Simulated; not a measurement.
Reactions of CH10B2Si2 (`BC([SiH3])B[SiH3]`).

Program: an electronic-structure code. Geometries: PBE0-D4/def2-TZVP. ΔE: electronic, gas phase. CCSD(T)/CBS is the MP2 limit (def2-TZVPP, def2-QZVPP) plus CCSD(T) − MP2 in def2-TZVPP, frozen cores. This one scheme is used for every species. Functionals use def2-TZVPP. B3LYP here is the variant with VWN-RPA as its local correlation; programs differ in this. Elements past krypton have def2 core potentials. For In outer-core shells are correlated without core-valence functions, which leaves a few kJ/mol of doubt a bond. One conformer a species, not always the lowest.

```json
{"reaction": "`BC([SiH3])B[SiH3]` + H–F → `FC([SiH3])B[SiH3]` + BH₃", "B3LYP-D4 (kJ/mol)": "139", "ωB97X-V (kJ/mol)": "142"}
{"reaction": "`BC([SiH3])B[SiH3]` + HCl → `BC([SiH3])BCl` + SiH₄", "B3LYP-D4 (kJ/mol)": "-119", "ωB97X-V (kJ/mol)": "-118"}
{"reaction": "`BC([SiH3])B[SiH3]` + `C=N` → `N=CB[SiH3]` + `BC[SiH3]`", "B3LYP-D4 (kJ/mol)": "32", "ωB97X-V (kJ/mol)": "35"}
{"reaction": "`BC([SiH3])B[SiH3]` → `B[SiH](C)B[SiH3]`", "B3LYP-D4 (kJ/mol)": "83", "ωB97X-V (kJ/mol)": "87"}
{"reaction": "`BC([SiH3])B[SiH3]` → `BC(B)[SiH3]` + `[SiH2]`", "B3LYP-D4 (kJ/mol)": "217", "ωB97X-V (kJ/mol)": "231"}
{"reaction": "`BC([SiH3])B[SiH3]` + `B[Si](O)(F)Cl` → `B[Si](F)(Cl)O[SiH3]` + `BC(B)[SiH3]`", "B3LYP-D4 (kJ/mol)": "-120", "ωB97X-V (kJ/mol)": "-117"}
{"reaction": "`BC([SiH3])B[SiH3]` + `NC(=O)S` → `O=C(S)N[SiH3]` + `BC(B)[SiH3]`", "B3LYP-D4 (kJ/mol)": "-67", "ωB97X-V (kJ/mol)": "-66"}
{"reaction": "`BC([SiH3])B[SiH3]` + CH₄ → `BC(C)B[SiH3]` + SiH₄", "B3LYP-D4 (kJ/mol)": "83", "ωB97X-V (kJ/mol)": "80"}
{"reaction": "`BC([SiH3])B[SiH3]` + `[CH3][InH2]` → `[SiH3]B[CH2][InH2]` + `BC[SiH3]`", "B3LYP-D4 (kJ/mol)": "-30", "ωB97X-V (kJ/mol)": "-26"}
{"reaction": "`BC([SiH3])B[SiH3]` + H₂ → `BC(B)[SiH3]` + SiH₄", "B3LYP-D4 (kJ/mol)": "-37", "ωB97X-V (kJ/mol)": "-39"}
```

Question: Give the CCSD(T)/CBS values in the same order. (Best estimate.)

Answer: Computed: 162, -116, 40, 89, 221, -118, -70, 87, -41, -35 kJ/mol.

Largest T1 diagnostic: 0.015, for `NC(=O)S`.

Wall-clock times of runs on species here (2 to 15 atoms): PBE0-D4/def2-TZVPP single point (22 runs), 0.05 to 5.5 s each; B3LYP-D4/def2-TZVPP single point (22 runs), 0.1 to 8.5 s each; PBE0-D4/def2-TZVP relaxation (22 runs), 0.15 s to 3.1 min each; CCSD(T)/def2-TZVPP single point (22 runs), 0.1 s to 15 min each. They ran on 2 to 4 threads of various AMD EPYC, Arm Neoverse and Intel Xeon processors (where recorded). Some hosts were shared, so the times are rough. The program was a development build.
